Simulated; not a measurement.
Cost and result up the ladder for Cr(CO)6 (CrC6O6) (13 atoms). Total charge 0; singlet. Geometry: PBE-D4/def2-SVP.

```
atom    x (Å)    y (Å)    z (Å)
 Cr1  -0.0019   0.0003  -0.0001
  C2  -1.2555  -0.1445  -1.4123
  O3  -2.0202  -0.2354  -2.2764
  C4   1.2536   0.1446   1.4098
  O5   2.0226   0.2343   2.2702
  C6   0.2125   1.8439  -0.3759
  O7   0.3471   2.9705  -0.6045
  C8  -0.2129  -1.8433   0.3770
  O9  -0.3404  -2.9703   0.6076
 C10   1.4008  -0.4077  -1.2046
 O11   2.2595  -0.6577  -1.9394
 C12  -1.4043   0.4080   1.2055
 O13  -2.2609   0.6573   1.9429
```

The program on 4 threads of Intel Xeon Platinum 8259CL on a shared host. Times are rough, and most runs start from the orbitals of an earlier one. No level here is sound enough to serve as a yardstick. Binding counts from free atoms at the same level (Cr septet, C triplet, O triplet; other spins of the atoms weren't run), without zero-point energy or a counterpoise term.

Run but left out: HF/STO-3G, HF/def2-TZVP (restricted singlet, unstable in another Hartree–Fock run and untested here); MP2/def2-SVP (restricted singlet, unstable towards broken spin symmetry).

| level | functions | binding energy per atom (eV) | remarks |
| --- | --- | --- | --- |
| r2SCANh-D4/def2-TZVP (with forces) | 417 | 5.64 | restricted SCF unstable in HF |
| PBE-D4/def2-TZVP (with forces) | 417 | 6.18 | restricted SCF unstable in HF |
| PBE0-D4/def2-SVP | 199 | 5.80 | restricted SCF unstable in HF |
| PBE0-D4/def2-TZVP | 417 | 5.70 | restricted SCF unstable in HF |
| r2SCAN-D4/def2-TZVP | 417 | 5.80 | restricted SCF unstable in HF |
| PBE-D4/def2-SVP | 199 | 6.30 | restricted SCF unstable in HF |

(1) Estimate how long each takes.

## Answers

(1) PBE-D4/def2-SVP 3.5 s; PBE0-D4/def2-SVP 6 s; PBE-D4/def2-TZVP (with forces) 11 s; r2SCAN-D4/def2-TZVP 14 s; PBE0-D4/def2-TZVP 18 s; r2SCANh-D4/def2-TZVP (with forces) 32 s. On shared hardware such times vary by a factor of up to 3.
